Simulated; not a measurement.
Isolated molecules relaxed with PBE0-D4/def2-TZVP; ΔE leaves out vibrations. CCSD(T)/CBS is the MP2 limit (def2-TZVPP, def2-QZVPP) plus CCSD(T) − MP2 in def2-TZVPP, frozen cores. DFT in def2-TZVPP. Each species was taken in one conformer, which may not be the lowest.

Consider the formal exchange of groups at the Si–C bond: `N=[C]([AlH2])[SiH3]` + `C1=NC1` → `[SiH3]C1=NC1` + `N=[CH][AlH2]`.

`N=[C]([AlH2])[SiH3]`:

Cartesian coordinates in Å:
```
N 0.615 1.237 -1.058
C 0.133 0.332 -0.284
Al -1.846 0.163 -0.174
Si 1.381 -0.732 0.658
H -0.126 1.770 -1.533
H -2.583 1.222 -1.103
H -2.617 -0.893 0.725
H 2.781 -0.344 0.355
H 1.151 -2.159 0.298
H 1.111 -0.596 2.117
```

`C1=NC1`:

Cartesian coordinates in Å:
```
C -0.456 0.495 -0.473
N -0.432 -0.698 -0.829
C 0.364 -0.296 0.410
H -0.899 1.433 -0.783
H 1.446 -0.295 0.310
H -0.023 -0.639 1.365
```

`[SiH3]C1=NC1`:

```xyz
9

Si   -0.713   -1.345   -0.052
C    -0.060    0.392   -0.164
N    -0.316    1.504   -0.687
C     0.920    1.425    0.165
H     0.337   -2.257   -0.567
H    -0.970   -1.640    1.379
H    -1.956   -1.464   -0.849
H     1.874    1.459   -0.354
H     0.883    1.927    1.128
```

`N=[CH][AlH2]`:

Z-matrix (Å, degrees):
```
C
Al 1 1.979
N 1 1.277 2 115.2
H 1 1.104 2 124.3 3 -179.7
H 2 1.590 1 119.4 3 178.1
H 2 1.580 1 118.7 3 -1.8
H 3 1.025 1 112.2 2 -179.7
```

```tsv
species	r2SCAN0-D4 energy (Eh)
`N=[C]([AlH2])[SiH3]`	-628.24658
`C1=NC1`	-132.63334
`[SiH3]C1=NC1`	-423.31292
`N=[CH][AlH2]`	-337.57726
```

(1) Work out ΔE.

Largest T1 diagnostic among the species: 0.013.

## Answers

(1) ΔE = (-423.31292) + (-337.57726) − (-628.24658) − (-132.63334) = -0.01026 Eh = -6.4 kcal/mol. CCSD(T)/CBS gives -6.4 kcal/mol.

From BLYP to BHLYP (50 % exact exchange), in def2-TZVPP and without D4, ΔE moves by −0.9 kcal/mol. In def2-TZVPP, CCSD(T) changes the Hartree–Fock value by +2.2 kcal/mol (the triples alone add +0.5 kcal/mol) and MP2 changes it by +1.9 kcal/mol. Leaving LDA and LC-ωPBE aside and taking each functional with its dispersion term where it has one, the values, not all of them listed here, spread over 1.7 kcal/mol, from B2PLYP to PBE-D4. LDA lies +1.3 kcal/mol from PBE without D4.

Wall-clock times of runs on species here (6 to 10 atoms): PBE-D4/def2-TZVPP single point (4 runs), 1.1 to 3 s each; PBE0-D4/def2-TZVPP single point (4 runs), 1.1 to 3.4 s each; r2SCAN0-D4/def2-TZVPP single point (4 runs), 2.1 to 6 s each; PBE0-D4/def2-TZVP relaxation (4 runs), 7 to 48 s each; CCSD(T)/def2-TZVPP single point (4 runs), 8.5 to 73 s each; PBE0-D4/def2-TZVP vibrational analysis (4 runs), 30 s to 2.3 min each. They ran on 2 threads of various Arm Neoverse and Intel Xeon processors. The hosts were shared with other jobs. The program was a development build.
